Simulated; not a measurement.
**Nudged elastic band run: BrH₃SSi₂**

Input file:

```yaml
crystal:
  periodic: [false, false, false]
  atoms:
    - { symbol: Br, position_ang: [-2.67014, 1.026827, -0.251141] }
    - { symbol: Si, position_ang: [-0.612335, 0.343542, -0.799417] }
    - { symbol: Si, position_ang: [0.894368, -0.211613, 0.784304] }
    - { symbol: S, position_ang: [-0.138644, -1.728994, -0.420503] }
    - { symbol: H, position_ang: [-0.307681, 0.835455, -2.163649] }
    - { symbol: H, position_ang: [0.530568, -0.194859, 2.224603] }
    - { symbol: H, position_ang: [2.365163, -0.138258, 0.580002] }
basis:
  gaussian: { orbitals: def2-SVP }
hamiltonian:
  xc: b3lyp
  dispersion: d4
neb:
  order_check: false
  images: 1
  f_tol: 0.05
  max_iterations: 60
  climbing: false
  final_atoms:
    - { symbol: Br, position_ang: [-2.61311093, 0.41916914, -0.42734539] }
    - { symbol: Si, position_ang: [-0.38204778, 0.65520768, -0.40238272] }
    - { symbol: Si, position_ang: [1.06988363, 0.504482, 1.42180909] }
    - { symbol: S, position_ang: [0.54475461, -1.42581995, -0.09563009] }
    - { symbol: H, position_ang: [0.01209601, 1.01725868, -1.79371557] }
    - { symbol: H, position_ang: [-0.14878399, 0.02658988, 2.20978114] }
    - { symbol: H, position_ang: [1.57850745, -1.26478742, -0.95831746] }
  initial_path:
    images:
      - { positions_ang: [[-2.67014, 1.026827, -0.251141], [-0.612335, 0.343542, -0.799417], [0.894368, -0.211613, 0.784304], [-0.138644, -1.728994, -0.420503], [-0.307681, 0.835455, -2.163649], [0.530568, -0.194859, 2.224603], [2.365163, -0.138258, 0.580002]] }
      - { positions_ang: [[-2.62680835, 0.58361594, -0.1964543], [-0.56775624, 0.52721624, -0.74733], [0.87615703, 0.21384215, 0.87610278], [0.29003658, -1.39112914, -0.31981549], [-0.17900906, 0.94112058, -2.13975954], [0.45518527, 0.02848259, 2.29312247], [1.81349377, -0.97104836, 0.18833308]] }
      - { positions_ang: [[-2.61311093, 0.41916914, -0.42734539], [-0.38204778, 0.65520768, -0.40238272], [1.06988363, 0.504482, 1.42180909], [0.54475461, -1.42581995, -0.09563009], [0.01209601, 1.01725868, -1.79371557], [-0.14878399, 0.02658988, 2.20978114], [1.57850745, -1.26478742, -0.95831746]] }
```

Run as:

```bash
$ dft run input.yaml --threads 2 --pin off --max-ram 3072MiB --backend cpu --events-out ev --progress --plain --runs-dir out
```

Output, in part (warnings, iteration lines, the closing report on the highest movable image, with atoms numbered from 0):

```
NEB end point (image 0): max|allowed force component| = 1.133e-2 eV/Å (the criterion of neb.relax_end_points is 1.000e-2)
NEB end point (image 2): max|allowed force component| = 1.732e-2 eV/Å (the criterion of neb.relax_end_points is 1.000e-2)
NEB iter   1: max|band force component| = 4.198e0 eV/Å  barrier→ = 3.2780 eV  barrier← = 2.1459 eV  Δτ_max = 0.2000 Å  (76 SCF iters)
NEB iter   2: max|band force component| = 1.306e0 eV/Å  barrier→ = 2.1886 eV  barrier← = 1.0565 eV  Δτ_max = 0.0592 Å  (31 SCF iters)
NEB iter   3: max|band force component| = 9.193e-1 eV/Å  barrier→ = 2.0766 eV  barrier← = 0.9445 eV  Δτ_max = 0.1063 Å  (30 SCF iters)
NEB iter   4: max|band force component| = 3.003e-1 eV/Å  barrier→ = 1.9449 eV  barrier← = 0.8128 eV  Δτ_max = 0.1404 Å  (30 SCF iters)
NEB iter   5: max|band force component| = 2.307e-1 eV/Å  barrier→ = 1.8775 eV  barrier← = 0.7454 eV  Δτ_max = 0.0638 Å  (30 SCF iters)
NEB iter   6: max|band force component| = 2.344e-1 eV/Å  barrier→ = 1.8581 eV  barrier← = 0.7260 eV  Δτ_max = 0.0327 Å  (27 SCF iters)
NEB iter   7: max|band force component| = 1.195e-1 eV/Å  barrier→ = 1.8487 eV  barrier← = 0.7166 eV  Δτ_max = 0.0324 Å  (27 SCF iters)
NEB iter   8: max|band force component| = 8.319e-2 eV/Å  barrier→ = 1.8446 eV  barrier← = 0.7125 eV  Δτ_max = 0.0324 Å  (27 SCF iters)
NEB iter   9: max|band force component| = 5.054e-2 eV/Å  barrier→ = 1.8448 eV  barrier← = 0.7127 eV  Δτ_max = 0.0278 Å  (27 SCF iters)
NEB iter  10: max|band force component| = 1.544e-2 eV/Å  barrier→ = 1.8459 eV  barrier← = 0.7139 eV  Δτ_max = 0.0000 Å  (54 SCF iters)
Total energy: -96671.47031765 eV, -3552.6110078977 hartree
Atom 0 at    -2.568886     0.633492    -0.088333 Å, force     0.009671    -0.046617    -0.021936 eV/Å
Atom 1 at    -0.436217     0.397616    -0.729716 Å, force     0.005288     0.041523     0.050728 eV/Å
Atom 2 at     1.177354     0.450456     0.975539 Å, force     0.018136     0.053141     0.045520 eV/Å
Atom 3 at     0.345485    -1.590637    -0.558916 Å, force     0.061021     0.023166     0.090796 eV/Å
Atom 4 at    -0.320444     0.987819    -2.084954 Å, force     0.033610    -0.020398     0.032538 eV/Å
Atom 5 at     0.242612     0.082157     2.111740 Å, force    -0.047619     0.047372     0.004640 eV/Å
Atom 6 at     1.621395    -1.028804     0.328839 Å, force    -0.080107    -0.098187    -0.202285 eV/Å
Dipole moment:     0.185707     0.195157    -0.019294 e Å
```

The run converged. Neighbouring images differ by up to 1.8 eV, so the band resolves the path poorly. No image climbed, so the highest image needn't sit at the top of the path. So few images can step over the top or miss a turn of the path. The orbitals stay closed-shell, which can raise the energy where a bond breaks towards radicals; this wasn't checked here.

Final band (atoms are numbered from 1 in the order of the input):

| image | path coordinate (Å) | energy (kcal/mol) | Si3–H7 (Å) | S4–H7 (Å) |
| --- | --- | --- | --- | --- |
| 0 | 0.00 | 0.0 | 1.49 | 3.13 |
| 1 | 1.63 | 42.6 | 1.67 | 1.65 |
| 2 | 3.26 | 26.1 | 3.01 | 1.36 |

Run time: 21 s on 2 threads of Intel(R) Xeon(R) 6975P-C (Granite Rapids), with other jobs on the host, peak memory 0.25 GiB.
